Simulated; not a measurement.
Ideal-gas functions of ClFH3Si2 (`F[SiH][SiH2]Cl`) radical at 800 K and 1 bar, from a frequency run at PBE0-D4/def2-TZVP.

Molar mass 113.65 g/mol, point group C1 (symmetry number 1), electronic degeneracy 2, moments of inertia 49.863, 366.185, 407.614 u Å². Harmonic wavenumbers (cm⁻¹, unscaled): 49, 88, 192, 388, 437, 545, 590, 670, 755, 802, 871, 941, 2185, 2215, 2242.

Use S(trans) = R[1.5 ln M + 2.5 ln T − 1.1517]; rotational temperatures θ = 24.2544 K / I; S(rot) = R[ln(√π/σ · √(T³/θAθBθC)) + 1.5]; for each mode x = 1.438777 ν̃/T, S = R[x/(eˣ − 1) − ln(1 − e⁻ˣ)] and H = RT x/(eˣ − 1); 1 cm⁻¹ = 0.0119627 kJ/mol; R = 8.31446 J/(mol·K).

Task: By hand: the entropy, in J/(mol·K).

Result: Translation 188.4. Rotation: θ = 0.4864, 0.0662, 0.0595 K, giving 126.6. Vibration, mode by mode: 28.51, 23.65, 17.20, 11.47, 10.53, 8.81, 8.20, 7.25, 6.38, 5.95, 5.38, 4.87, 0.82, 0.78, 0.75, in all 140.6. Electronic 5.8. Sum 461.4 J/(mol·K).

Task: By hand: H − E and G − E in kJ/mol, counted from the electronic energy.

Result: Zero-point energy ½ × 12970 × 0.0119627 = 77.6; thermal vibration 51.0; translation, rotation and pV give 4 RT = 26.6. H − E = 155.2 kJ/mol, and G − E = 155.2 − 800 × 461.4/1000 = -213.9 kJ/mol.

Vibration gives 30 % of the entropy, 52.2 J/(mol·K) of it from the modes under 150 cm⁻¹: soft modes count most, and the harmonic formula is weakest for them. The sum counts one conformer and one mirror image; others add a mixing term.

Wall times of runs on this molecule (7 atoms): PBE0-D4/def2-TZVP relaxation, 85 s; PBE0-D4/def2-TZVP vibrational analysis, 4.7 min. They ran on 4 threads (processor not recorded). The program was a development build.
